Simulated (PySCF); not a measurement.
An unknown is described by computed data only.

Elements present: C, H, O and Si. Monoisotopic mass: 128.0294 u.

| Property | Result |
| --- | --- |
| Triplet | lowest triplet excitation (Tamm–Dancoff): 3.86 eV [TDA B3LYP/def2-SVPD] |
| UV, strongest line | among the 8 lowest singlet transitions: S7 at 6.79 eV (182 nm, f = 0.096) [TDDFT B3LYP/def2-SVPD] |
| NMR, other nuclei | isotropic shieldings of nuclei other than C and H, by class: 13 (1 O), 315 (1 O), 377 (1 Si) ppm [GIAO PBE0/pcSseg-1] |
| Polarisability | 88.8 au [B3LYP/def2-SVPD] |
| Rotational structure | rotational constants A, B, C: 3.089, 1.288, 0.946 GHz [GFN2-xTB] |
| 1H NMR | chemical shifts (computed TMS as zero) by class: 7.48 (1 H), 6.40 (1 H), 5.51 (2 H), 2.62 (3 H), 1.03 (1 H) ppm [GIAO PBE0/pcSseg-1] |
| Dipole | 1.22 D [B3LYP/def2-SVPD] |
| 13C NMR | chemical shifts (computed TMS as zero) by class: 165.7 (1 C), 146.4 (1 C), 120.1 (1 C), 115.9 (1 C), 16.6 (1 C) ppm [GIAO PBE0/pcSseg-1] |

Gas-phase values; electronic properties from PySCF, density fitting. Levels stand in brackets. One conformer (not necessarily the lowest) at the GFN2-xTB geometry, without solvent, vibrations or thermal averaging. Each NMR value is the plain mean over a class of atoms that symmetry, rotation or inversion makes alike.

Task: Which formula fits the mass and the elements?

Result: C5H8O2Si (calculated 128.0294). No other formula that holds each of these elements comes within 0.0003 u with a fitting electron parity and a possible valence count.

Task: What is the compound? Reason from the data.

Result: Numbering: `[CH3:1][c:2]1[o:3][cH:4][cH:5][c:6]1[SiH2:7][OH:8]`. Its formula, C5H8O2Si, gives 3 degrees of unsaturation: 1 ring and 2 π bonds in the structure found (Kekulé form). 5 carbons fall into 5 classes; from least to most shielded: substituted aromatic carbon [C2] (165.7 ppm), aromatic CH next to a ring oxygen [C4] (146.4 ppm), aromatic CH carbon [C5] (120.1 ppm), substituted aromatic carbon [C6] (115.9 ppm), benzylic-type carbon [C1] (16.6 ppm). Hydrogen classes from least to most shielded: 1 H on an aromatic CH next to a ring oxygen, C4 (7.48 ppm), 1 H on an aromatic CH carbon, C5 (6.40 ppm), 2 H on an oxygen-bound silicon, Si7 (5.51 ppm), 3 H on a benzylic-type carbon, C1 (2.62 ppm, a mean of values up to 0.6 ppm apart in this geometry), 1 H on a silanol oxygen, O8 (1.03 ppm). The other shieldings belong to: 13 ppm, furan-type oxygen [O3]; 315 ppm, silanol oxygen [O8]; 377 ppm, oxygen-bound silicon [Si7]. The optimised geometry has point group C1 and is an asymmetric top. Structure: `Cc1occc1[SiH2]O`. Computed isomers that give other values at the same levels: `CC#CCC(=O)O[SiH3]` (13C chemical shifts (computed TMS as zero) by class: 174.7 (1 C), 86.7 (1 C), 78.4 (1 C), 30.4 (1 C), 4.8 (1 C) ppm); `CC#CC(=O)C[SiH2]O` (13C chemical shifts (computed TMS as zero) by class: 194.1 (1 C), 99.7 (1 C), 87.3 (1 C), 41.2 (1 C), 5.2 (1 C) ppm); `C=C1CO[SiH2]C(=C)O1` (13C chemical shifts (computed TMS as zero) by class: 163.2 (1 C), 161.9 (1 C), 112.6 (1 C), 98.1 (1 C), 66.5 (1 C) ppm). The assignments are read from this structure; whether some other isomer fits the data as well wasn't checked.

Conformer computed: `[CH3:1][c:2]1[o:3][cH:4][cH:5][c:6]1[SiH2:7][OH:8]`: C5–C6–Si7–O8 -151°, H–O8–Si7–C6 59°.

Wall-clock times with 16 atoms in the input: PBE0/pcSseg-1 NMR shielding (4 runs), 30 to 75 s each; TDDFT B3LYP/def2-SVPD, 89 s. They ran on one thread of various Arm Neoverse and Intel Xeon processors. This isn't a like-for-like benchmark. The hosts were shared, so the times are rough.
